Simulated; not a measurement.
## A barrier at the coupled-cluster level

Start structure (CH$_{6}$AlNO$_{2}$, closed shell), relaxed at PBE0-D4/def2-TZVP:

Al1  (0.941, -0.452, 0.631)
N2  (-0.402, -0.371, -0.514)
C3  (-1.277, 0.745, -0.800)
O4  (1.384, 0.866, 1.596)
H5  (0.944, 1.712, 1.585)
O6  (1.867, -1.853, 0.832)
H7  (-0.635, -1.180, -1.069)
H8  (-1.218, 1.070, -1.845)
H9  (-1.002, 1.606, -0.185)
H10  (-2.329, 0.522, -0.580)
H11  (1.727, -2.663, 0.349)
(Å)

The step: CH₆AlNO₂ ([CH3][NH][Al]([OH])[OH]) → AlHO₂ ([O][Al][OH]) + CH₅N ([CH3][NH2]) (still joined by a long Al–N bond); bonds formed: N2–H5; bonds broken: O4–H5; bonds weakened to dative contacts: Al1–N2. Program: an electronic-structure code. Basis: def2-TZVPP and def2-QZVPP. Cores are frozen in the correlated methods. Extrapolation: Hartree–Fock as exp(−7.88 √X), correlation as X^−2.97. Energies below are by CCSD(T) at an estimated basis limit (MP2 extrapolated from triple and quadruple zeta, plus CCSD(T) − MP2 in triple zeta).

Q: What are the electronic barrier and the energy of the step, from the start structure to the end structure? (Judge from chemistry; the value comes from the calculation.)

A: The calculation gives: Barrier 2.257 eV; step energy 1.938 eV (uphill); reverse barrier, their difference, 0.318 eV. Barrier and step energy count from the start structure, the reverse barrier from the end structure.

The saddle point: One imaginary mode of 1075i cm⁻¹.
```tsv
pair	start (Å)	saddle (Å)	end (Å)
N2–H5	3.25	1.20	1.02
Al1–N2	1.77	1.94	2.02
O4–H5	0.95	1.44	2.44
```

Zero-point energy (harmonic, PBE0-D4): ZPE is 2.216 eV at the start and 2.163 eV at the saddle, so the barrier goes from 2.257 to 2.204 eV.

The T1 diagnostic stays at or below 0.019.

Labels in which every atom is bracketed show which atoms are joined, not bond orders.

For scale, one of the runs: CCSD(T)/def2-TZVPP, 250 basis functions, launched by `dft run in.yaml --threads 4 --pin off --events-out ev --progress --plain --max-ram 9574MiB`. Hardware: 4 CPU threads of an Arm Neoverse V1, shared host. Wall time 2.8 min; peak host memory 5.5 GiB.
